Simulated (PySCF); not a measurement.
**How many f electrons in PaS?**

Unrestricted PBE0; PySCF, spin-free X2C with a Gaussian nucleus, basis sets Pa ANO-RCC-VDZP, S ANO-RCC-VDZP. The search starts from ions with several 5f fillings and holds each by maximum overlap.

The lowest solution of each spin and filling, followed along the bond (rough minima from three points):

| 2Ms+1 | 5f population | ⟨S²⟩ at the start | R at minimum (Å) | Te (eV) |
| --- | --- | --- | --- | --- |
| 4 | 1.81 | 3.76 | 2.38 | 0.00 |
| 2 | 1.55 | 1.15 | 2.31 | 0.05 |
| 4 | 1.37 | 3.78 | 2.33 | 0.35 |

Solutions at the starting distance of 2.318 Å, counted from the lowest; the search is not exhaustive:

```csv
2Ms+1,5f population,E (eV),⟨S²⟩,⟨Lz²⟩,μ (D)
4,1.81,0.00,3.76,10.2,-5.37
4,1.83,0.01,3.76,8.4,-5.43
4,1.83,0.01,3.76,8.5,-5.43
2,1.55,0.01,1.15,4.3,-4.38
2,1.62,0.01,1.06,4.0,-4.30
2,1.69,0.03,1.14,9.0,-4.29
4,1.74,0.05,3.77,4.0,-5.17
4,2.03,0.06,3.76,8.7,-5.47
4,1.78,0.08,3.76,12.4,-5.43
4,2.04,0.09,3.76,10.0,-5.50
2,1.50,0.09,0.77,9.0,-3.80
4,1.64,0.18,3.77,4.8,-5.38
4,1.37,0.31,3.78,8.0,-5.64
```

Partly filled real f orbitals mix terms, so no term symbols are given. A population far from a whole number shows f orbitals mixing with d and ligand orbitals, not a clean configuration. A positive dipole means Pa(−)S(+).

Spin–orbit coupling is left out, which matters for elements this heavy, above all for dissociation energies. The state is the lowest single determinant that the PBE0 search found; with open d or f shells the true ground state can be another one.

Time and hardware: a run of the PySCF calculation behind this (2 atoms in its input) took 8.9 min (wall time) on 2 threads of Arm Neoverse V1. The host was shared with other jobs, which can slow a run.
